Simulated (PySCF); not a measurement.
One formula, C6H13As, several structures.

PySCF, PBE0/def2-SVPD, density fitting, gas phase; each molecule at its own PBE0-D3(BJ)/def2-SVP geometry, one conformer. Singlet excitations by full TDDFT with frozen cores, triplets by Tamm–Dancoff TDDFT and ionisation energies by ΔSCF, from the lowest of the holes tried. 

Torsions of the conformers computed, which needn't be the lowest (atom-mapped SMILES):
- `[CH3:1]/[CH:2]=[CH:3]\[CH2:4][As:5]([CH3:6])[CH3:7]`: C2–C3–C4–As5 -86°, C3–C4–As5–C6 -63°
- `[CH2:1]=[CH:2][CH2:3][C:4]([CH3:5])([CH3:6])[AsH2:7]`: C1–C2–C3–C4 -113°, C2–C3–C4–C5 -59°, H–As7–C4–C3 -74°, H–As7–C4–C3 -167°
- `[CH3:1][C@@H:2]([CH2:3][AsH2:4])[CH:5]1[CH2:6][CH2:7]1`: C1–C2–C3–As4 -62°, C1–C2–C5–C6 154°, H–As4–C3–C2 -72°, H–As4–C3–C2 -165°
- `[CH2:1]=[C:2]([CH2:3][AsH2:4])[CH2:5][CH2:6][CH3:7]`: C1–C2–C3–As4 108°, C1–C2–C5–C6 78°, C2–C5–C6–C7 60°, H–As4–C3–C2 -77°, H–As4–C3–C2 -170°
- `[CH3:1][As:2]([CH3:3])[CH2:4][CH:5]1[CH2:6][CH2:7]1`: C1–As2–C4–C5 168°, As2–C4–C5–C6 149°
- `[CH3:1][CH2:2][CH2:3]/[CH:4]=[CH:5]/[CH2:6][AsH2:7]`: C1–C2–C3–C4 179°, C2–C3–C4–C5 118°, C4–C5–C6–As7 110°, H–As7–C6–C5 -77°, H–As7–C6–C5 -170°

Reference: `C/C=C\C[As](C)C`, with HOMO energy -6.35 eV, LUMO energy 0.16 eV, lowest singlet excitation 5.58 eV, lowest triplet excitation 4.02 eV, mean polarisability 110.2 au, dipole moment 0.78 D and vertical ionisation energy 8.05 eV.

Changes against it:

```csv
molecule,Δ electronic energy (kcal/mol),Δ HOMO energy (eV),Δ LUMO energy (eV),Δ lowest singlet excitation (eV),Δ lowest triplet excitation (eV),Δ mean polarisability (au),Δ dipole moment (D),Δ vertical ionisation energy (eV)
C=C(C[AsH2])CCC,+5.6,-0.43,-0.32,+0.21,-0.06,-2.6,+0.02,+0.46
C[As](C)CC1CC1,+3.2,-0.05,+0.57,+0.56,+1.26,-5.3,+0.26,+0.20
CCC/C=C/C[AsH2],+3.7,-0.42,-0.15,+0.35,+0.06,+1.6,+0.17,+0.44
```

Rows whose labels were lost:

```
row  Δ electronic energy (kcal/mol)  Δ HOMO energy (eV)  Δ LUMO energy (eV)  Δ lowest singlet excitation (eV)  Δ lowest triplet excitation (eV)  Δ mean polarisability (au)  Δ dipole moment (D)  Δ vertical ionisation energy (eV)
  P                            +8.5               -0.68               -0.32                             +0.32                             +0.27                        -2.5                +0.18                              +0.80
  Q                            +7.2               -0.70               +0.15                             +0.63                             +1.29                        -6.3                +0.37                              +0.97
```

Problem. Which row belongs to which of `C=CCC(C)(C)[AsH2]` and `C[C@@H](C[AsH2])C1CC1`?

Solution. P = `C=CCC(C)(C)[AsH2]` and Q = `C[C@@H](C[AsH2])C1CC1`. P and Q are told apart most clearly by the lowest triplet excitation (+0.27 against +1.29 eV).

Problem. Which row has the smallest HOMO–LUMO gap and which the largest, and does the HOMO or the LUMO shift more there?

Solution. Smallest, counted from the reference: `C=C(C[AsH2])CCC`, +0.11 eV (HOMO -0.43, LUMO -0.32), the larger shift being that of the HOMO. Largest: Q, +0.85 eV (HOMO -0.70, LUMO +0.15), the larger shift being that of the HOMO. The gap of the reference itself lies below all of them.

Cost: 6 timed runs behind this (TDDFT PBE0/def2-SVPD; inputs of 20 atoms) took 3.2 to 8.5 min of wall time each (median 4.4 min), on one thread of Arm Neoverse N1 or Arm Neoverse V2. The hosts were shared with other jobs.
